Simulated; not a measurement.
Consider the ligand exchange at a Zn–C bond: `[SiH3]O[CH2][ZnH]` + `OCF` → `FC[O][ZnH]` + `CO[SiH3]`.

Calculated with an electronic-structure code (gas phase, PBE0-D4/def2-TZVP geometries, no zero-point term in ΔE). CCSD(T)/CBS is the MP2 limit (def2-TZVPP, def2-QZVPP) plus CCSD(T) − MP2 in def2-TZVPP, frozen cores. DFT in def2-TZVPP. B3LYP here is the variant with VWN-RPA as its local correlation; programs differ in this. Scalar relativity is left out up to krypton. One conformer a species, not always the lowest.

`[SiH3]O[CH2][ZnH]`:

```xyz
10

Si   -1.530   -0.836   -0.367
O    -0.075   -0.109   -0.607
C     0.660    0.396    0.519
Zn    2.319    1.192   -0.176
H    -2.032   -1.244   -1.701
H    -2.489    0.103    0.280
H    -1.387   -2.027    0.517
H     0.870   -0.417    1.228
H     0.056    1.135    1.063
H     3.608    1.807   -0.756
```

`OCF`:

Cartesian coordinates in Å:
```
O 0.257 0.132 1.043
C 0.114 -0.149 -0.290
F -0.082 1.005 -1.023
H -0.590 0.414 1.400
H -0.746 -0.796 -0.501
H 1.046 -0.605 -0.629
```

`FC[O][ZnH]`:

Cartesian coordinates in Å:
```
F 0.830 0.014 1.025
C -0.518 0.404 0.766
O -0.813 0.130 -0.514
Zn 0.569 -0.614 -1.421
H -1.122 -0.172 1.479
H -0.552 1.477 0.995
H 1.607 -1.239 -2.329
```

`CO[SiH3]`:

Cartesian coordinates in Å:
```
C 0.553 1.084 0.611
O 0.754 -0.005 -0.259
Si -0.443 -1.064 -0.634
H -0.217 1.765 0.231
H 1.492 1.634 0.692
H 0.259 0.749 1.613
H 0.145 -2.051 -1.568
H -1.591 -0.363 -1.275
H -0.951 -1.748 0.590
```

```
             level  ΔE (kcal/mol)  difference from CCSD(T)/CBS
            PBE-D4          -21.4                          2.8
         r2SCAN-D4          -24.7                         -0.5
           PBE0-D4          -22.2                          2.0
          B3LYP-D4          -23.5                          0.7
           ωB97M-V          -23.4                          0.8
            B2PLYP          -24.5                         -0.3
               PBE          -21.6                          2.6
            r2SCAN          -24.8                         -0.6
             B3LYP          -23.8                          0.4
     HF/def2-TZVPP          -28.2                         -4.0
    MP2/def2-TZVPP          -23.8                          0.4
   CCSD/def2-TZVPP          -24.5                         -0.3
CCSD(T)/def2-TZVPP          -24.1                          0.1
    MP2/def2-QZVPP          -24.1                          0.1
     MP2/CBS(def2)          -23.9                          0.3
    CCSD/CBS(def2)          -24.6                         -0.4
       CCSD(T)/CBS          -24.2                            0
```

Largest T1 diagnostic among the species: 0.016.

From PBE to PBE0 (25 % exact exchange), in def2-TZVPP and without D4, ΔE moves by −0.8 kcal/mol. In def2-TZVPP, CCSD(T) changes the Hartree–Fock value by +4.1 kcal/mol (the triples alone add +0.4 kcal/mol) and MP2 by +4.3 kcal/mol.

Wall times of runs on species here (6 to 10 atoms): PBE-D4/def2-TZVPP single point (4 runs), 0.85 to 2.4 s each; B3LYP-D4/def2-TZVPP single point (4 runs), 1.1 to 4.2 s each; B97M-V/def2-TZVPP single point (3 runs), 2.7 to 10 s each; wB97M-V/def2-TZVPP single point (4 runs), 3.1 to 11 s each; PBE0-D4/def2-TZVP relaxation (4 runs), 6.5 to 27 s each; PBE0-D4/def2-TZVP vibrational analysis (3 runs), 24 s to 2.2 min each. They ran on 2 to 4 threads of Arm Neoverse V1 or Arm Neoverse V2 (where recorded). Some hosts were shared, and the program was a development build.
